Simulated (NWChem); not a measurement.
|  | SMILES | formula | geometry optimised at |
|---|---|---|---|
| A | CO/C=N/C=O | C3H5NO2 | B3LYP/6-31G* (spherical d) |
| B | COCOC | C3H8O2 | B3LYP/6-31G* (spherical d) |
| C | [NH2][GeH2][OH] | GeNH5O | PBE0/def2-SVP |
| D | [CH3][Be][GeH3] | CH6BeGe | PBE0/def2-SVP |

**Question.** Rank by dipole moment, lowest first, as NWChem gives it at M06-2X/6-31G*. Flexible species stand in one conformer each, which need not be the lowest.

**Answer.** C (0.72 D), D (1.45 D), B (1.89 D), A (3.08 D)
